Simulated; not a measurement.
Reactions of CH7AlOSSi (`[AlH2][CH](S)O[SiH3]`).

Calculated with an electronic-structure code (gas phase, PBE0-D4/def2-TZVP geometries, no zero-point term in ΔE). CBS: MP2 limit from def2 TZ/QZ plus the TZ coupled-cluster correction, frozen cores. This one scheme is used for every species, atoms too. Open shells (•) are unrestricted, without spin–orbit coupling. Spin–orbit coupling would lower the free atoms: a little for Al, C, O, S, Si. Bonds to Br, Ge are less sure, by a few kJ/mol each and by 10 to 20 or more in all where they break to atoms, as the def2 sets lack core-valence functions. Scalar relativity is left out up to krypton. One conformer a species, not always the lowest. Close contacts that the SMILES don't draw, and that count in the energies: S···Al 2.50 Å in `[AlH2][CH](S)O[SiH3]`; Al···S 2.63 Å in `C[SiH](S)[AlH][OH]`.

```tsv
reaction	MP2/CBS(def2) (eV)	HF/CBS(def2) (eV)	CCSD/CBS(def2) (eV)
`[AlH2][CH](S)O[SiH3]` + `N=CO` → `N=C[O][AlH2]` + `[SiH3]OCS`	-1.12	-1.52	-1.19
`[AlH2][CH](S)O[SiH3]` + `OC[SiH2][SiH3]` → `[AlH2][O]C[SiH2][SiH3]` + `[SiH3]OCS`	-1.34	-1.70	-1.39
`[AlH2][CH](S)O[SiH3]` + `NC(O)=S` → `NC(=S)[O][AlH2]` + `[SiH3]OCS`	-0.99	-1.38	-1.06
`[AlH2][CH](S)O[SiH3]` + `N=C(N)O` → `N/C(O)=[N]\[AlH2]` + `[SiH3]OCS`	-1.03	-1.36	-1.06
`[AlH2][CH](S)O[SiH3]` + HBr → `[AlH2][Br]` + `[SiH3]OCS`	-1.64	-2.05	-1.69
`[AlH2][CH](S)O[SiH3]` → Al• + C• + 7 H• + O• + S• + Si•	39.75	28.33	38.78
`[AlH2][CH](S)O[SiH3]` + `OB1CC1` → `[AlH2][O]B1CC1` + `[SiH3]OCS`	-1.37	-1.82	-1.45
`[AlH2][CH](S)O[SiH3]` → `C[SiH](S)[AlH][OH]`	-2.58	-2.28	-2.52
`[AlH2][CH](S)O[SiH3]` + H₂O → `OC(S)O[SiH3]` + `[AlH3]`	0.80	0.33	0.67
`[AlH2][CH](S)O[SiH3]` + GeH₄ → `[AlH2][CH](S)[GeH3]` + `O[SiH3]`	-0.85	-0.72	-0.78
```

Problem. Give the CCSD(T)/CBS values in the same order. (Best estimate.)

Solution. The program gave: -1.11, -1.32, -0.99, -0.99, -1.61, 39.38, -1.36, -2.51, 0.73, -0.74 eV.

Largest T1 diagnostic: 0.018, for Al•.

Wall-clock times of runs on species here (2 to 14 atoms): PBE0-D4/def2-TZVP relaxation (21 runs), 0.8 s to 1.9 min each; PBE0-D4/def2-TZVP vibrational analysis (14 runs), 0.8 s to 2.9 min each. They ran on 2 to 4 threads of various AMD EPYC, Arm Neoverse and Intel Xeon processors (where recorded). Some hosts were shared, and the program was a development build.
